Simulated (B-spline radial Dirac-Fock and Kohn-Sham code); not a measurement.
## Sg⁴⁺: L3-M45M45 lines in intermediate coupling

System: seaborgium as Sg⁴⁺, configuration [Rn] 5f14 6d2 (predicted ground configuration).

Input of the calculation (task.json; shells as n, l, electrons):

```json
{"items": [{
  "Z": 106,
  "q": 4,
  "cfg": [[1, 0, 2], [2, 0, 2], [2, 1, 6], [3, 0, 2], [3, 1, 6], [3, 2, 10], [4, 0, 2], [4, 1, 6], [4, 2, 10], [4, 3, 14], [5, 0, 2], [5, 1, 6], [5, 2, 10], [5, 3, 14], [6, 0, 2], [6, 1, 6], [6, 2, 2]],
  "A": 269,
  "rrms": 5.9666,
  "do": ["binding", "quiet", "double"]
}]}
```

Command: `python xray_run.py task.json out`

Model: Dirac-Fock (average of configuration) total-energy differences with a finite nucleus, the Breit interaction including its frequency dependence, and self-energy and vacuum-polarisation corrections. Program: a radial atomic solver. The two-hole levels come from diagonalising the Coulomb interaction among the jj configurations; intensities are independent-particle Coulomb rates. Kinetic energies are from the vacuum level. Correlation and solid-state effects are left out. Open outer shells are spectators and are not coupled to the holes.

| kinetic energy (eV) | J | leading jj holes (weight) | leading LS term (weight) |
| --- | --- | --- | --- |
| 12438.7 | 0 | M4M4 (1.00) | ³P0 (0.57) |
| 12474.7 | 2 | M4M4 (1.00) | ³F2 (0.65) |
| 12804.7 | 4 | M4M5 (1.00) | ¹G4 (0.82) |
| 12805.7 | 1 | M4M5 (1.00) | ³P1 (1.00) |
| 12812.6 | 2 | M4M5 (1.00) | ³P2 (0.51) |
| 12827.5 | 3 | M4M5 (1.00) | ³F3 (1.00) |
| 13123.0 | 0 | M5M5 (1.00) | ¹S0 (0.57) |
| 13154.1 | 2 | M5M5 (1.00) | ¹D2 (0.48) |
| 13166.9 | 4 | M5M5 (1.00) | ³F4 (0.82) |

The intensity is shared as follows: 12804.7 eV 47.3 %, 13166.9 eV 26.0 %, 12827.5 eV 8.2 %, 13154.1 eV 7.6 %, 12812.6 eV 6.1 %, 12474.7 eV 2.7 %, 13123.0 eV 1.4 %, 12438.7 eV 0.5 %, 12805.7 eV 0.4 %.

The strongest line, by its leading LS label ¹G4, lies at 12804.7 eV. The mean weight of the leading component is 1.00 in jj and 0.71 in LS coupling, so jj labels describe these levels better.
